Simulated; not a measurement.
Ionisation ladder of thorium, from Th66+ to Th87+. Each ion is in the ground configuration listed by NIST, and IE = E(next ion) - E(this ion). Calculated with a radial shooting solver on a logarithmic mesh with Libxc functionals: Dirac Kohn-Sham, BLYP, spin-unpolarised, spherical densities, finite nucleus; open shells fill j = l - 1/2 first; Fermi nuclear charge, rms radius 5.7848 fm.

species  configuration  E (hartree)  IE, Delta-SCF (eV)  IE, NIST (eV)    kind  error (eV)
Th66+         [Ar] 3d6  -22112.8941              7649.1           7650  theory        -0.9
Th67+         [Ar] 3d5  -21831.7956              7821.0           7810  theory       +11.0
Th68+         [Ar] 3d4  -21544.3794              8187.7           8180  theory        +7.7
Th69+         [Ar] 3d3  -21243.4882              8368.1           8350  theory       +18.1
Th70+         [Ar] 3d2  -20935.9659              8549.9           8550  theory        -0.1
Th71+         [Ar] 3d1  -20621.7626              8733.0           8720  theory       +13.0
Th72+             [Ar]  -20300.8305              9234.5           9220  theory       +14.5
Th73+     [Ne] 3s2 3p5  -19961.4674              9391.4           9370  theory       +21.4
Th74+     [Ne] 3s2 3p4  -19616.3389              9548.7           9540  theory        +8.7
Th75+     [Ne] 3s2 3p3  -19265.4321              9706.1           9690  theory       +16.1
Th76+     [Ne] 3s2 3p2  -18908.7410             10829.0          10790  theory       +39.0
Th77+     [Ne] 3s2 3p1  -18510.7819             11004.4          10970  theory       +34.4
Th78+         [Ne] 3s2  -18106.3788             11386.4          11340  theory       +46.4
Th79+         [Ne] 3s1  -17687.9376             11543.0          11510  theory       +33.0
Th80+             [Ne]  -17263.7413               24124          24060  theory       +63.6
Th81+     [He] 2s2 2p5  -16377.2144               24543          24480  theory       +62.9
Th82+     [He] 2s2 2p4  -15475.2787               24964          24940  theory       +23.6
Th83+     [He] 2s2 2p3  -14557.8827               25385          25360  theory       +25.2
Th84+     [He] 2s2 2p2  -13624.9956               29551          29410  theory      +141.4
Th85+     [He] 2s2 2p1  -12539.0026               30062          29970  theory       +91.9
Th86+         [He] 2s2  -11434.2492               30801          30680  theory      +121.3
Th87+         [He] 2s1  -10302.3221               31184          31123  theory       +61.5

Reference values: NIST Atomic Spectra Database (exp. = measured, semi-emp. = semi-empirical, theory = theoretical value adopted there). Errors are taken from the NIST values before rounding. The ionisation energy per charge of the ion left behind rises most, in proportion, at Th80+ ([Ne]), from 144.29 to 297.82 eV. Spin polarisation and multiplet splitting are left out, so open shells lie too high by an amount that depends on their filling.

Beside tabulated values, note that spin-unpolarised runs miss the spin-polarisation part of the exchange energy of open shells.

Cost: 23 timed runs behind this took 0.02 to 0.08 s of wall time each (median 0.05 s), on one thread (processor not recorded).
